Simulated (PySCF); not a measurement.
Species: C5H6F3P.
SMILES with atom numbers: `[F:1][C:2]([F:3])([F:4])[C:5]1=[CH:6][CH2:7][PH:8][CH2:9]1` (hydrogens: H10 on C6; H11, H12 on C7; H13 on P8; H14, H15 on C9)

Geometry (GFN2-xTB, Å), atoms numbered from 1 in this order:
```xyz
15
C5H6F3P angstrom
F      2.665    0.369   -0.618
C      1.946   -0.379    0.242
F      2.412   -0.080    1.469
F      2.282   -1.655    0.007
C      0.480   -0.122    0.118
C     -0.424   -1.039   -0.198
C     -1.840   -0.569   -0.228
P     -1.775    1.305   -0.241
C     -0.019    1.263    0.408
H     -0.188   -2.072   -0.399
H     -2.365   -0.917    0.669
H     -2.391   -0.948   -1.091
H     -1.371    1.368   -1.585
H      0.594    2.035   -0.063
H     -0.012    1.449    1.487
```

Level of theory: TDDFT CAM-B3LYP/def2-SVPD, vertical, gas phase, core orbitals frozen in the response (PySCF 2.14.0, density-fitted response routines).

Transition dipole moments from the ground state, in atomic units and in the frame of the coordinates above (overall signs are arbitrary), for the states with f of 0.002 or more among the lowest 8:

```csv
state,E (eV),μx,μy,μz
S2,6.598,0.116,0.022,-0.454
S3,6.734,0.382,0.224,0.056
S4,6.985,-0.805,-0.609,-0.270
S5,7.318,-0.070,-0.053,0.209
S6,7.685,-0.551,0.557,-0.131
S7,7.790,-0.420,-0.380,-0.092
S8,7.990,0.256,-0.290,-0.006
```

Problem. Work out the oscillator strengths.

Solution. f = (2/3) ΔE |μ|² with ΔE in hartree (27.2114 eV).

```tsv
state	|μ|² (au)	|μ| (D)	f
S2	0.220	1.19	0.036
S3	0.199	1.13	0.033
S4	1.093	2.66	0.187
S5	0.052	0.58	0.009
S6	0.631	2.02	0.119
S7	0.329	1.46	0.063
S8	0.150	0.98	0.029
```

Problem. Which bond between heavy atoms lies closest to the direction of the S4 transition dipole?

Solution. C5–C6, at 8° from it; next P8–C9 at 37°.

Problem. What angle do the transition dipoles of S3 and S8 make?

Solution. |cos θ| = |μa·μb| / (|μa| |μb|) = 0.19, so θ ≈ 79° (taken between 0 and 90°, since the signs are arbitrary).

Problem. What peak molar absorption coefficient would the strongest computed level give as a lone Gaussian band 0.3 eV wide at half height?

Solution. ε(max) = 2.175×10⁸ f / FWHM, with the width in cm⁻¹. S4: 2.175×10⁸ × 0.1870 / 2420 ≈ 17000 L mol⁻¹ cm⁻¹.

One conformer stands for the species.

Cost: the TDDFT CAM-B3LYP/def2-SVPD run behind this (15 atoms in its input) took 68 s on one thread of Arm Neoverse V1, with a peak memory of 1.1 GiB. The host was shared with other jobs, which can slow a run.
